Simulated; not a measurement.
Computed with an electronic-structure code on PBE0-D4/def2-TZVP structures; ΔE is electronic, products minus reactants. CBS: MP2 limit from def2 TZ/QZ plus the TZ coupled-cluster correction, frozen cores. DFT in def2-TZVPP. HSE06 is defined as in plane-wave codes. For Br outer-core shells are correlated without core-valence functions, which leaves a few kJ/mol of doubt a bond. Scalar relativity is left out up to krypton. One conformer a species, not always the lowest.

Reaction (redistribution): `C[O][Al]([SH])[Br]` + `C[CH2][Zn][F]` → `C[O][Al]([F])[Br]` + `C[CH2][Zn][SH]`

CCSD(T)/CBS gives -76.5 kJ/mol.

(1) Another level gave -66.9 kJ/mol. Which?
A. SCS-MP2/def2-TZVPP
B. HF/def2-TZVPP
C. revPBE/def2-TZVPP
D. HSE06-D4/def2-TZVPP

Largest T1 diagnostic among the species: 0.015.

## Answers

(1) C. revPBE -66.9, SCS-MP2/def2-TZVPP -77.1, HSE06-D4 -72.1, HF/def2-TZVPP -84.6 kJ/mol.

At CCSD(T), def2-SVP lies +3.9 kJ/mol from the extrapolated value and def2-TZVPP −0.4 kJ/mol. Leaving LDA and LC-ωPBE aside and taking each functional with its dispersion term where it has one, the values, not all of them listed here, spread over 13.6 kJ/mol, from BHLYP-D4 to revPBE-D4. From BLYP to BHLYP (50 % exact exchange), in def2-TZVPP and without D4, ΔE moves by −10.3 kJ/mol.

CCSD(T)/CBS has its own doubt, a few kJ/mol and more with outer-core shells, so smaller differences from it don't rank the levels.

Wall times of runs on species here (8 to 10 atoms): revPBE-D4/def2-TZVPP single point (4 runs), 1.8 to 4.5 s each on 2 to 4 threads; CCSD(T)/def2-TZVPP single point (2 runs), 2.9 to 3 min each on 4 threads. The processor was Arm Neoverse V1 (where recorded). Some hosts were shared, and the program was a development build.
